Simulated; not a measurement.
The numbers below are computed, except where a source is named.
Kinetic energies: the exact non-interacting value of the Kohn-Sham orbitals and orbital-free approximations, as 100 (|E| - |E exact|)/|E exact|, negative where the magnitude is too small. Species: Zn [Ar] 3d10 4s2; Mn+ [Ar] 3d5 4s1; B+ [He] 2s2; C4+ [He]. Code: a radial shooting solver on a logarithmic mesh with Libxc functionals. Model: non-relativistic Kohn-Sham, r2SCAN, spin-polarised, spherical densities, point nucleus; meta-GGA in the generalised Kohn-Sham scheme. Every spin shell is full or empty, so the densities are truly spherical. Functionals are evaluated on that one density, not self-consistently.

functional            Zn      Mn+       B+      C4+
exact (hartree)  1778.17  1149.83  24.2406  32.3682
Thomas-Fermi       -6.33    -6.59   -10.23    -8.89
von Weizsacker    -50.62   -47.22    -8.02    0.00
TF + vW           +43.05   +46.19   +81.76   +91.11
TF + vW/9          -0.85    -0.73    -0.01    +2.22
TF + vW/5          +3.54    +3.96    +8.17   +11.11
LC94               -0.08    +0.02    -0.03    +1.76
APBEK              +0.01    +0.12    -0.02    +1.62
revAPBEK           +0.25    +0.40    +0.79    +2.51
Perdew 92          -0.83    -0.72    +0.01    +2.24
Thakkar            -0.53    -0.35    +0.19    +1.98
Pearson            -1.27    -1.30    -4.26    -2.78
LKT               +23.38   +25.53   +53.16   +61.86
PG1               +18.52   +20.37   +45.84   +54.45
DePristo-Kress     -0.17    -0.05    -1.46    +2.32
Ernzerhof          -0.46    -0.27    +2.06    +6.00

Time and hardware: 4 timed runs behind this took 0.09 to 0.2 s of wall time each, on one thread (processor not recorded).
